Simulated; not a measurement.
The astatine ion At4+, configuration [Xe] 4f14 5d9.75 6s2 6p1 7p0.25 (fractional occupations, a model configuration).

Method: Dirac Kohn-Sham, exchange-only B88, spin-unpolarised, spherical densities, point nucleus; open shells fill j = l - 1/2 first; computed with a radial shooting solver on a logarithmic mesh with Libxc functionals.

Energy parts (eV):
total: -623695.43
kinetic: 736890.29
electron-nucleus: -1584013.78
Hartree: 234609.28
exchange: -11181.22

Orbitals (lengths in bohr, moments of r in powers of bohr; r(max) is where P^2 peaks):
| orbital | occ. | eigenvalue (eV) | <r> | r(max) | <r^2> | <1/r> |
|---|---|---|---|---|---|---|
| 1s1/2 | 2 | -95811.06 | 0.01528 | 0.009288 | 0.0003248 | 107.4 |
| 2s1/2 | 2 | -17388.48 | 0.06355 | 0.05453 | 0.004850 | 26.72 |
| 2p1/2 | 2 | -16720.88 | 0.05195 | 0.03964 | 0.003394 | 26.64 |
| 2p3/2 | 4 | -14119.38 | 0.06125 | 0.04771 | 0.004571 | 20.80 |
| 3s1/2 | 2 | -4274.514 | 0.1652 | 0.1535 | 0.03139 | 9.780 |
| 3p1/2 | 2 | -3972.828 | 0.1559 | 0.1428 | 0.02843 | 9.683 |
| 3p3/2 | 4 | -3386.352 | 0.1728 | 0.1590 | 0.03470 | 8.149 |
| 3d3/2 | 4 | -2896.510 | 0.1498 | 0.1231 | 0.02632 | 8.051 |
| 3d5/2 | 6 | -2773.226 | 0.1548 | 0.1274 | 0.02801 | 7.719 |
| 4s1/2 | 2 | -1039.584 | 0.3630 | 0.3438 | 0.1489 | 4.167 |
| 4p1/2 | 2 | -907.3472 | 0.3632 | 0.3408 | 0.1503 | 4.055 |
| 4p3/2 | 4 | -760.8375 | 0.3983 | 0.3733 | 0.1803 | 3.526 |
| 4d3/2 | 4 | -546.8947 | 0.4000 | 0.3631 | 0.1847 | 3.335 |
| 4d5/2 | 6 | -519.5855 | 0.4110 | 0.3728 | 0.1948 | 3.218 |
| 4f5/2 | 6 | -240.7550 | 0.4148 | 0.3253 | 0.2043 | 2.906 |
| 4f7/2 | 8 | -234.2558 | 0.4207 | 0.3297 | 0.2100 | 2.862 |
| 5s1/2 | 2 | -228.9170 | 0.7881 | 0.7364 | 0.6952 | 1.774 |
| 5p1/2 | 2 | -181.6177 | 0.8330 | 0.7668 | 0.7807 | 1.656 |
| 5p3/2 | 4 | -151.5793 | 0.9177 | 0.8411 | 0.9472 | 1.463 |
| 5d3/2 | 4 | -84.1369 | 1.087 | 0.9469 | 1.350 | 1.211 |
| 5d5/2 | 5.75 | -80.1109 | 1.121 | 0.9743 | 1.435 | 1.169 |
| 6s1/2 | 2 | -58.0300 | 1.806 | 1.656 | 3.633 | 0.7225 |
| 6p1/2 | 1 | -45.6416 | 2.030 | 1.839 | 4.599 | 0.6366 |
| 6p3/2 | 0 | -40.9163 | 2.223 | 2.024 | 5.511 | 0.5744 |
| 6d3/2 | 0 | -25.8230 | 2.950 | 2.660 | 9.738 | 0.4304 |
| 6d5/2 | 0 | -25.2937 | 3.015 | 2.728 | 10.17 | 0.4210 |
| 7s1/2 | 0 | -24.6745 | 3.692 | 3.560 | 15.11 | 0.3505 |
| 7p1/2 | 0.25 | -20.7354 | 4.149 | 4.024 | 19.11 | 0.3128 |
| 7p3/2 | 0 | -19.3801 | 4.426 | 4.328 | 21.74 | 0.2923 |

The highest occupied level is 7p1/2 at -20.735 eV. The configuration is held as typed, so some empty levels lie below it. Summed over all electrons, <r^2> = 43.74 bohr^2, which gives a Langevin (diamagnetic) susceptibility term of -34.6 x 10^-6 cm^3/mol. The density falls to 0.001 e/bohr^3 at r = 3.62 bohr.

Run time: the run behind this needed 0.28 s of wall time on one thread (processor not recorded).
